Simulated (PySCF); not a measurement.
Shapes and spin states of BkH₂

These are results of PBE0 in PySCF with Bk Stuttgart RSC 1997 with ECP60, H def2-TZVP; scalar-relativistic core potentials, no spin–orbit coupling; density-fitted integrals, not measurements.

Relaxations began from a few typed shapes and spin states; open shells are unrestricted. The search is not exhaustive: other isomers or separated fragments can lie lower, and high-lying points may rest on an excited occupation.

Question: Order these stationary points by electronic energy, lowest first, in kJ/mol from the lowest minimum.
A. broken-symmetry Ms = 3/2 (⟨S²⟩ 4.77) C2v: Bk–H 2.033 Å (×2); H–Bk–H 106.0°
B. octet C2v: Bk–H 1.974 Å (×2); H–Bk–H 110.5°
C. broken-symmetry Ms = 3/2 (⟨S²⟩ 5.72) C2v: Bk–H 2.228 Å (×2), H–H 0.883 Å; Bk–H–H 78.6° (×2), H–Bk–H 22.9°
D. octet C2v: Bk–H 1.982 Å (×2); H–Bk–H 119.6°
E. octet C2v: Bk–H 2.288 Å (×2), H–H 0.818 Å; Bk–H–H 79.7° (×2), H–Bk–H 20.6°
F. broken-symmetry Ms = 5/2 (⟨S²⟩ 9.76) D∞h: Bk–H 2.056 Å (×2); H–Bk–H 180.0°
G. broken-symmetry Ms = 3/2 (⟨S²⟩ 5.68) D∞h: Bk–H 2.052 Å (×2); H–Bk–H 180.0°
H. octet D∞h: Bk–H 2.060 Å (×2); H–Bk–H 180.0°

Answer: B (0.0), D (7.3), H (34.3), E (62.2), F (82.8), C (136.1), A (153.8), G (179.1).

Question: Which of them are minima?

Answer: By energy in kJ/mol, 0.0: minimum; 7.3: minimum; 34.3: saddle point, 2 imaginary modes; 62.2: minimum; 82.8: saddle point, 2 imaginary modes; 136.1: minimum; 153.8: minimum; 179.1: minimum.

Formally Bk is in oxidation state +2, with 9 electrons left for the f, d and s shells; the Mulliken f population is 8.10 and the spin on Bk 7.07.

For the lowest minimum: open d and f shells are described by one determinant, and the ground state may have another occupation or spin. No spin–orbit coupling is included, which matters more the heavier the element.

The electron or spin density has lower symmetry than the nuclear frame for the octet D∞h at 34.3 kJ/mol, broken-symmetry Ms = 3/2 (⟨S²⟩ 4.77) C2v at 153.8 kJ/mol, broken-symmetry Ms = 3/2 (⟨S²⟩ 5.68) D∞h at 179.1 kJ/mol.

Time and hardware: 8 timed runs behind this (inputs of 3 atoms) took 26 to 64 s of wall time each (median 47 s), on 2 to 4 threads of Intel Xeon 6975P-C (Granite Rapids), where recorded. Some hosts were shared with other jobs.
